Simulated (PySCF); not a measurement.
# ²⁹Si chemical shifts

All values are calculated (PySCF 2.14): shielding tensors at PBE0/pcSseg-1 (GIAO), structure optimised with GFN2-xTB. Non-relativistic, no solvent model, a single conformation, rapidly exchanging positions averaged.

Shieldings were converted by a linear fit to measured shifts: ²⁹Si (scatter 8.9 ppm rms, 25.8 ppm with the 6 outliers that the fit left out vs TMS, solution or neat liquid). Occasional misses reach two or three times the rms, and more in compound classes unlike the fitted ones.

Problem. Give the ²⁹Si shifts of `CC[Si@]1([SiH3])[SiH2][SiH2]S1`, `C[C@@H](F)/C=C\C([SiH3])[SiH3]`, `C=C[Si]([SiH3])([SiH3])S[SiH3]`, `CS[Si]1(C)[SiH2][SiH2][SiH2]1`.

Solution. 
| compound | environment | δ (ppm) |
| --- | --- | --- |
| [CH3:1][CH2:2][Si@:3]1([SiH3:4])[SiH2:5][SiH2:6][S:7]1 | Si3: silicon bonded to C, S, 2 Si, in a 4-membered ring | 6.9 |
| [CH3:1][CH2:2][Si@:3]1([SiH3:4])[SiH2:5][SiH2:6][S:7]1 | Si6: silicon bonded to S, Si, 2 H, in a 4-membered ring | -39.4 |
| [CH3:1][CH2:2][Si@:3]1([SiH3:4])[SiH2:5][SiH2:6][S:7]1 | Si5: silicon bonded to 2 Si, 2 H, in a 4-membered ring | -64.6 |
| [CH3:1][CH2:2][Si@:3]1([SiH3:4])[SiH2:5][SiH2:6][S:7]1 | Si4: silicon bonded to Si, 3 H | -98.9 |
| [CH3:1][C@@H:2]([F:3])/[CH:4]=[CH:5]\[CH:6]([SiH3:7])[SiH3:8] | Si7: silicon bonded to C, 3 H | -61.7 |
| [CH3:1][C@@H:2]([F:3])/[CH:4]=[CH:5]\[CH:6]([SiH3:7])[SiH3:8] | Si8: silicon bonded to C, 3 H | -62.7 |
| [CH2:1]=[CH:2][Si:3]([SiH3:4])([SiH3:5])[S:6][SiH3:7] | Si3: silicon bonded to C, S, 2 Si | -22.4 |
| [CH2:1]=[CH:2][Si:3]([SiH3:4])([SiH3:5])[S:6][SiH3:7] | Si7: silicon bonded to S, 3 H | -58.8 |
| [CH2:1]=[CH:2][Si:3]([SiH3:4])([SiH3:5])[S:6][SiH3:7] | Si4/5: silicon bonded to Si, 3 H (×2) | -98.4 |
| [CH3:1][S:2][Si:3]1([CH3:4])[SiH2:5][SiH2:6][SiH2:7]1 | Si3: silicon bonded to C, S, 2 Si, in a 4-membered ring | 20.7 |
| [CH3:1][S:2][Si:3]1([CH3:4])[SiH2:5][SiH2:6][SiH2:7]1 | Si5/7: silicon bonded to 2 Si, 2 H, in a 4-membered ring (×2) | -76.3 |
| [CH3:1][S:2][Si:3]1([CH3:4])[SiH2:5][SiH2:6][SiH2:7]1 | Si6: silicon bonded to 2 Si, 2 H, in a 4-membered ring | -102.8 |

Problem. Match the shifts 25.1, -11.9, -43.1 ppm to `N[Si@@H](P)C#CCCC(F)(F)F`, `CCN(C)[SiH](P)P`, `CC(C)(C)[SiH]1SCCS1`.

Solution. 25.1: CC(C)(C)[SiH]1SCCS1 (silicon bonded to C, 2 S, H, in a 5-membered ring); -11.9: CCN(C)[SiH](P)P (silicon bonded to N, 2 P, H); -43.1: N[Si@@H](P)C#CCCC(F)(F)F (silicon bonded to C, N, P, H).

Run times: 7 timed runs behind this (PBE0/pcSseg-1 NMR shielding; inputs of 19 to 23 atoms) needed 62 to 99 s of wall time each (median 73 s), on one thread of various Arm Neoverse and Intel Xeon processors. The hosts were shared with other jobs.
